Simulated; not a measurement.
Compare A (`F[CH](S)[AlH][SiH3]`) with its isomer B (`[F][AlH][CH2][SiH2]S`).

Computed with an electronic-structure code on PBE0-D4/def2-TZVP structures; ΔE is electronic, products minus reactants. CCSD(T)/CBS is the MP2 limit (def2-TZVPP, def2-QZVPP) plus CCSD(T) − MP2 in def2-TZVPP, frozen cores. Functionals use def2-TZVPP. B3LYP here is the variant with VWN-RPA as its local correlation; programs differ in this. Each species was taken in one conformer, which may not be the lowest. Close contacts that the SMILES don't draw, and that count in the energies: S···Al 2.56 Å in `[F][AlH][CH2][SiH2]S`; Al···S 2.55 Å in `F[CH](S)[AlH][SiH3]`.

A:

```xyz
11

F    -0.105   -1.287    2.160
C     0.912   -0.761    1.415
S     1.276   -1.794   -0.082
Al    0.799    0.701    0.094
Si   -1.350    0.998   -1.042
H     1.845   -0.824    1.984
H     0.022   -1.761   -0.576
H     2.113    1.570   -0.076
H    -2.193    2.035   -0.381
H    -1.192    1.397   -2.469
H    -2.129   -0.276   -1.027
```

B:

```xyz
11

F     2.336   -1.081    0.532
Al    1.508    0.235   -0.069
C    -0.125    0.696    0.976
Si   -1.353    0.022   -0.207
S    -0.045   -1.014   -1.677
H     2.289    1.307   -0.928
H    -0.127    0.152    1.925
H    -0.263    1.761    1.168
H    -2.327   -0.996    0.260
H    -2.025    1.032   -1.060
H     0.130   -2.114   -0.921
```

Which isomer does CCSD(T)/CBS put lower? Give the gap. (An estimate is asked.)

The program gave: B, by 430.4 kJ/mol.

Give E(B) − E(A) in kJ/mol with r2SCAN-D4, CCSD(T)/def2-TZVPP, B3LYP-D4, B2PLYP, PBE0-D4, MP2/def2-TZVPP, B3LYP. (Estimate.)

The calculation gave: r2SCAN-D4 -418.1, CCSD(T)/def2-TZVPP -423.2, B3LYP-D4 -412.5, B2PLYP -423.2, PBE0-D4 -407.5, MP2/def2-TZVPP -448.6, B3LYP -407.3. None reverses the order clearly.

Largest T1 diagnostic: 0.013.

The D4 term adds −5.2 kJ/mol with B3LYP and −2.5 kJ/mol with PBE0; it sums over pairs of atoms, weighted by their polarisabilities, and B3LYP, whose exchange is more repulsive, gets the larger term. From PBE to PBE0 (25 % exact exchange), in def2-TZVPP and without D4, E(B) − E(A) moves by −18.2 kJ/mol.

Wall-clock times of runs on species here (11 atoms): PBE0-D4/def2-TZVPP single point (2 runs), 2.9 to 3.2 s each; r2SCAN-D4/def2-TZVPP single point (2 runs), 3.6 to 4.8 s each; B3LYP-D4/def2-TZVPP single point (2 runs), 4.7 to 4.9 s each; PBE0-D4/def2-TZVP relaxation (2 runs), 37 to 42 s each; CCSD(T)/def2-TZVPP single point (2 runs), 96 s to 2.9 min each; PBE0-D4/def2-TZVP vibrational analysis, 2.8 min. They ran on 4 threads of Arm Neoverse V2 or Intel Xeon Platinum 8488C. The hosts were shared, so the times are rough. The program was a development build.
